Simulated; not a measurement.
A set of 12 reactions (isomerisation), with CCSD(T)/CBS values in kJ/mol:

```json
{"reaction": "`[SiH3]O/C=C\\S` → `COC([SiH3])=S`", "ΔE": "113.2"}
{"reaction": "`C[SiH2]O[SiH2]F` → `C[SiH2][SiH](O)F`", "ΔE": "124.8"}
{"reaction": "`[CH3][GeH2][C]#CF` → `C#[C][GeH]([CH3])[F]`", "ΔE": "-204.4"}
{"reaction": "`CN/C=C/C=O` → `CC1C=NCO1`", "ΔE": "-10.0"}
{"reaction": "`O/C=C(\\O)F` → `O=CC(O)F`", "ΔE": "-47.2"}
{"reaction": "`CC1[SiH2][SiH2]1` → `C=C([SiH3])[SiH3]`", "ΔE": "-38.5"}
{"reaction": "`C1=N[SiH2]C[SiH2]1` → `[SiH3]C1=CN1[SiH3]`", "ΔE": "347.8"}
{"reaction": "`N[C@H]1O[Si@@H]1[SiH3]` → `N=C([SiH3])O[SiH3]`", "ΔE": "-95.9"}
{"reaction": "`CCC(C)(C)C(C)C` → `CCC(C)(CC)CC`", "ΔE": "1.5"}
{"reaction": "`C=C[O][AlH2]` → `C[CH]1[O][AlH]1`", "ΔE": "99.0"}
{"reaction": "`CBC1[SiH2][SiH2]1` → `BC1C[SiH2][SiH2]1`", "ΔE": "43.7"}
{"reaction": "`C=C[O][AlH2]` → `O/C=[CH]\\[AlH2]`", "ΔE": "111.5"}
```

Program: an electronic-structure code. Geometries: PBE0-D4/def2-TZVP. ΔE: electronic, gas phase. CCSD(T)/CBS adds triple-zeta CCSD(T) − MP2 to the extrapolated MP2 energy (def2 sets, frozen cores). Double bonds are as drawn, so ΔE can hold a change between cis and trans. DFT in def2-TZVPP. B3LYP here is the variant with VWN-RPA as its local correlation; programs differ in this. For Ge outer-core shells are correlated without core-valence functions, which leaves a few kJ/mol of doubt a bond. Scalar relativity is left out up to krypton. Each species was taken in one conformer, which may not be the lowest.

**Question.** Give the mean, mean absolute and largest difference (level minus CCSD(T)/CBS, kJ/mol) for: PBE0-D4, B3LYP-D4, ωB97X-V, B2PLYP, PBE, r2SCAN, B3LYP, MP2/def2-TZVPP, CCSD/def2-TZVPP, CCSD(T)/def2-TZVPP, HF/def2-QZVPP, SCS-MP2/def2-QZVPP, MP2/CBS(def2), CCSD/CBS(def2). (Best estimate.)

**Answer.** The program gave:
```tsv
level	mean	mean absolute	largest
PBE0-D4	4.0	12.5	26.5
B3LYP-D4	3.0	7.8	31.4
ωB97X-V	0.5	4.2	11.9
B2PLYP	1.9	6.2	24.3
PBE	3.1	18.6	33.8
r2SCAN	4.6	9.8	26.1
B3LYP	4.2	9.2	37.1
MP2/def2-TZVPP	-0.6	2.9	7.4
CCSD/def2-TZVPP	0.5	4.5	8.7
CCSD(T)/def2-TZVPP	-0.9	2.2	-5.6
HF/def2-QZVPP	3.8	21.8	51.6
SCS-MP2/def2-QZVPP	-1.2	5.7	12.2
MP2/CBS(def2)	0.2	3.7	-8.3
CCSD/CBS(def2)	1.4	3.1	8.6
```

The largest T1 diagnostic in the set is 0.017, for `COC([SiH3])=S` (customary mark 0.02).

CCSD(T)/CBS is a level of theory with its own doubt, and the functionals carry their triple-zeta basis error, so these figures describe this set and don't rank the functionals.

Wall-clock times of runs on species here (8 to 26 atoms): PBE0-D4/def2-TZVPP single point (23 runs), 1.6 to 6 s each on 2 to 6 threads, plus one NVIDIA H100 GPU for 2 of the runs; wB97X-V/def2-TZVPP single point (23 runs), 2.9 to 15 s each on 2 to 6 threads, plus one NVIDIA H100 GPU for 2 of the runs; PBE0-D4/def2-TZVP relaxation (23 runs), 12 s to 4 min each on 2 to 6 threads, plus one NVIDIA H100 GPU for 2 of the runs; CCSD(T)/def2-TZVPP single point (23 runs), 27 s to 13 min each on 2 to 6 threads, plus one NVIDIA H100 GPU for 2 of the runs. They ran on various AMD EPYC, Arm Neoverse and Intel Xeon processors (where recorded). Some hosts and some GPUs were shared, so the times are rough. The program was a development build.
